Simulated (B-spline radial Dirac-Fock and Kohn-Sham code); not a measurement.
## Magnetic form factor of the 5d shell of Th²¹⁺

System: the Th²¹⁺ ion, 1s2 2s2 2p6 3s2 3p6 3d10 4s2 4p6 4d10 4f14 5s2 5p6 5d1.

Input file task.json (cfg lists n, l and occupation; rrms is the nuclear radius in fm):

```json
{"items": [{
  "Z": 90,
  "q": 21,
  "cfg": [[1, 0, 2], [2, 0, 2], [2, 1, 6], [3, 0, 2], [3, 1, 6], [3, 2, 10], [4, 0, 2], [4, 1, 6], [4, 2, 10], [4, 3, 14], [5, 0, 2], [5, 1, 6], [5, 2, 1]],
  "A": 232,
  "rrms": 5.7848,
  "do": ["scatter"],
  "s": [0.0, 0.05, 0.1, 0.15, 0.2, 0.25, 0.3, 0.35, 0.4, 0.45, 0.5, 0.6, 0.7, 0.8, 0.9, 1.0, 1.1, 1.2, 1.4, 1.6, 1.8, 2.0, 2.5, 3.0, 3.5, 4.0, 5.0, 6.0],
  "pz": [0, 0.1, 0.14, 0.18, 0.25, 0.34, 0.46, 0.63, 0.86, 1.2, 1.6, 2.2, 2.9, 4.0, 5.4, 7.4, 10.0, 14.0, 19.0, 25.0, 34.0],
  "hv_scatter": [1000, 8047.8, 20000, 30000, 50000, 100000, 500000, 1000000]
}]}
```

Command: `python xray_run.py task.json out`

Method: configuration-average Dirac-Fock orbitals. Computed with a radial finite-basis atomic code. ⟨j_K⟩ is the integral of the 5d radial density with the spherical Bessel function j_K(4πsr), s = sin θ/λ.

```tsv
s (Å⁻¹)	⟨j0⟩	⟨j2⟩	⟨j4⟩
0	1.0000	0.0000	0.0000
0.05	0.9866	0.0054	0.0000
0.1	0.9472	0.0209	0.0002
0.15	0.8846	0.0452	0.0007
0.2	0.8026	0.0759	0.0022
0.25	0.7065	0.1103	0.0051
0.3	0.6018	0.1453	0.0099
0.35	0.4943	0.1781	0.0169
0.4	0.3894	0.2060	0.0261
0.45	0.2916	0.2271	0.0375
0.5	0.2045	0.2402	0.0507
0.6	0.0706	0.2410	0.0797
0.7	-0.0064	0.2121	0.1071
0.8	-0.0348	0.1645	0.1269
0.9	-0.0302	0.1110	0.1352
1	-0.0089	0.0623	0.1313
1.1	0.0162	0.0251	0.1172
1.2	0.0367	0.0014	0.0963
1.4	0.0530	-0.0113	0.0499
1.6	0.0430	0.0012	0.0148
```

Radial moments of the shell: ⟨r²⟩ = 0.7321, ⟨r⁴⟩ = 0.7474, ⟨r⁶⟩ = 0.9809 in powers of bohr.
